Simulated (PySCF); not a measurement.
Give a PBE0-D3(BJ)/def2-SVP geometry of InChI=1S/C2H8BNO/c1-3-4-2-5-1/h1-4H2.

```xyz
13
C2H8BNO angstrom
B     -0.091   -1.162   -0.183
C      1.296   -0.305   -0.361
O      0.899    1.086   -0.410
C     -0.184    1.226    0.403
N     -1.106    0.117    0.045
H     -0.149   -1.841    0.834
H     -0.481   -1.755   -1.178
H      1.850   -0.498   -1.291
H      2.004   -0.433    0.480
H     -0.647    2.214    0.246
H      0.048    1.094    1.481
H     -1.811   -0.070    0.758
H     -1.586    0.327   -0.830
```

Any rigid rotation of these coordinates is as good. Atoms count from 1 in this order. The 5-membered ring B1–C2–O3–C4–N5 has internal angles of 97.5° to 107.3° (sum 520°, against 540° for a flat polygon); it is puckered, 0.18 Å rms from its mean plane, widest ring torsion 48°. The 2 C–O bonds span 1.361 Å (O3–C4, drawn single) to 1.447 Å (C2–O3, drawn single), a spread of 0.086 Å. B1 (four-coordinate boron) is distorted tetrahedral (angles from 97.5° to 115.8°). N5 (nitrogen bonded to B, C and 2 H) is distorted tetrahedral (angles from 103.3° to 113.4°).

Bonds between heavy atoms (Å): B1–C2 1.641, C2–O3 1.447, O3–C4 1.361, C4–N5 1.487, B1–N5 1.648.

Method: PySCF, PBE0-D3(BJ)/def2-SVP geometry optimisation, gas phase.

Point group: C1 (no symmetry element, even within 0.4 Å). Whether it is a minimum is left open (no frequencies). The numbers are those of one conformer (N5–B1–C2–O3 -7°, B1–C2–O3–C4 34°, C2–O3–C4–N5 -48°, O3–C4–N5–B1 40°).

On one thread of an Arm Neoverse V1, no GPU, shared host, this took 46 s of wall time and 0.46 GiB of memory at its peak. This is the geometry optimisation.
